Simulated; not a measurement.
Md2+, 99 electrons, occupied as [Xe] 4f14 5d10 5f13 6s1.75 6p6 7s0.25 (fractional occupations, a model configuration). All-electron calculation, Dirac Kohn-Sham, LDA (Slater exchange, Perdew-Wang correlation), spin-unpolarised, spherical densities, finite nucleus; open shells are shared between the two j in proportion to 2j + 1; Fermi nuclear charge, rms radius 5.89 fm (estimated from 0.836 A^(1/3) + 0.57 fm). Program: a radial shooting solver on a logarithmic mesh with Libxc functionals.

Normalised radial functions P(r) = r R(r) (large component), r in bohr:

r	6s1/2	6p3/2	5f5/2
0.001747	0.1221	0.0046	0.0000
0.00205	0.1303	0.0061	0.0000
0.002387	0.1375	0.0079	0.0000
0.002801	0.1440	0.0104	0.0000
0.003287	0.1487	0.0137	0.0000
0.003827	0.1511	0.0177	0.0000
0.004491	0.1505	0.0230	0.0000
0.00527	0.1457	0.0297	0.0000
0.006135	0.1364	0.0376	0.0001
0.007199	0.1206	0.0478	0.0001
0.008381	0.0990	0.0594	0.0002
0.009835	0.0688	0.0739	0.0003
0.01154	0.0306	0.0905	0.0005
0.01344	-0.0125	0.1079	0.0008
0.01577	-0.0630	0.1271	0.0014
0.0185	-0.1154	0.1455	0.0024
0.02154	-0.1621	0.1603	0.0040
0.02528	-0.2009	0.1697	0.0068
0.02967	-0.2205	0.1690	0.0113
0.03454	-0.2130	0.1548	0.0181
0.04053	-0.1707	0.1219	0.0293
0.04718	-0.0958	0.0717	0.0454
0.05537	0.0138	0.0006	0.0704
0.06497	0.1379	-0.0821	0.1064
0.07564	0.2430	-0.1584	0.1531
0.08876	0.3055	-0.2168	0.2169
0.1042	0.2855	-0.2306	0.2949
0.1213	0.1758	-0.1863	0.3778
0.1423	-0.0188	-0.0769	0.4641
0.1657	-0.2280	0.0682	0.5301
0.1944	-0.3915	0.2209	0.5616
0.2281	-0.4131	0.3146	0.5312
0.2656	-0.2640	0.3010	0.4284
0.3117	0.0369	0.1619	0.2372
0.3658	0.3719	-0.0706	-0.0269
0.4258	0.5808	-0.3016	-0.3161
0.4997	0.5673	-0.4554	-0.6156
0.5864	0.2879	-0.4397	-0.8602
0.6826	-0.1438	-0.2528	-1.0065
0.8011	-0.6188	0.0719	-1.0557
0.9326	-0.9506	0.4134	-1.0124
1.094	-1.0923	0.7118	-0.8983
1.284	-1.0260	0.8832	-0.7462
1.495	-0.8334	0.9120	-0.5931
1.755	-0.5815	0.8233	-0.4423
2.059	-0.3516	0.6579	-0.3128
2.397	-0.1897	0.4766	-0.2136
2.813	-0.0844	0.3010	-0.1341
3.301	-0.0312	0.1661	-0.0779
3.843	-0.0100	0.0821	-0.0426
4.51	-0.0024	0.0330	-0.0202
5.25	-0.0005	0.0116	-0.0088
6.161	-0.0001	0.0031	-0.0031
7.23	0.0000	0.0006	-0.0009
8.417	0.0000	0.0001	-0.0002
9.877	0.0000	0.0000	0.0000

6s1/2: eigenvalue -78.056 eV, 5 radial nodes at r = 0.0129, 0.0544, 0.140, 0.306, 0.651 bohr, <r> = 1.23 bohr, 90 % of the charge inside 1.75 bohr. 6p3/2: eigenvalue -38.214 eV, 4 radial nodes at r = 0.0554, 0.155, 0.350, 0.776 bohr, <r> = 1.65 bohr, 90 % of the charge inside 2.39 bohr. 5f5/2: eigenvalue -23.031 eV, 1 radial node at r = 0.360 bohr, <r> = 1.05 bohr, 90 % of the charge inside 1.69 bohr.

Cost: the calculation behind this took 0.24 s of wall time on one thread (processor not recorded).
